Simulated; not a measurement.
Results of a calculation; reference values are marked as such.
Kinetic energies: the exact non-interacting value of the Kohn-Sham orbitals and orbital-free approximations, as 100 (|E| - |E exact|)/|E exact|, negative where the magnitude is too small. Species: Ag [Kr] 4d10 5s1; N3+ [He] 2s2; O7+ 1s1; Lu70+ 1s1. Level of theory: non-relativistic Kohn-Sham, PBE, spin-polarised, spherical densities, point nucleus (a radial shooting solver on a logarithmic mesh with Libxc functionals). Every spin shell is full or empty, so the densities are truly spherical. Functionals are evaluated on that one density, not self-consistently.

functional            Ag      N3+      O7+    Lu70+
exact (hartree)  5197.38  51.0416  31.9482  2520.04
Thomas-Fermi       -5.39   -10.59    -8.31    -8.22
von Weizsacker    -57.59   -10.09    0.00    0.00
TF + vW           +37.02   +79.32   +91.69   +91.78
TF + vW/9          -0.67    -0.60    +2.80    +2.89
TF + vW/5          +3.10    +7.39   +11.69   +11.78
LC94               +0.08    -0.57    +2.29    +2.37
APBEK              +0.13    -0.55    +2.13    +2.21
revAPBEK           +0.32    +0.23    +3.03    +3.10
Perdew 92          -0.66    -0.58    +2.82    +2.91
Thakkar            -0.54    -0.38    +2.49    +2.56
Pearson            -0.93    -4.70    -2.29    -2.21
LKT               +19.65   +51.12   +62.66   +62.80
PG1               +15.45   +43.87   +55.34   +55.50
DePristo-Kress     -0.08    -1.92    +2.97    +3.10
Ernzerhof          -0.39    +1.37    +6.73    +6.87

Run times: 4 timed runs behind this took 0.09 to 0.33 s of wall time each, on one thread (processor not recorded).
